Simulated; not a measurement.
The gradient vanishes at this geometry of [BH3N]−.

```xyz
5

B     -0.2887     0.2582     0.0914
N      1.0313    -0.0722    -0.1405
H     -1.2563    -0.5354     0.0351
H     -0.6043     1.4232     0.3840
H      1.1180    -1.0740    -0.3699
```
Charge -1, spin multiplicity 1.

Question: A frequency calculation with PBE-D3(BJ)/def2-TZVPD, restricted as run follows. What does it show?

Answer: Minimum. Modes (cm⁻¹): 789, 876, 896, 1060, 1121, 1367, 2159, 2251, 3299. The finite-difference Hessian keeps the D3 coordination weights fixed.
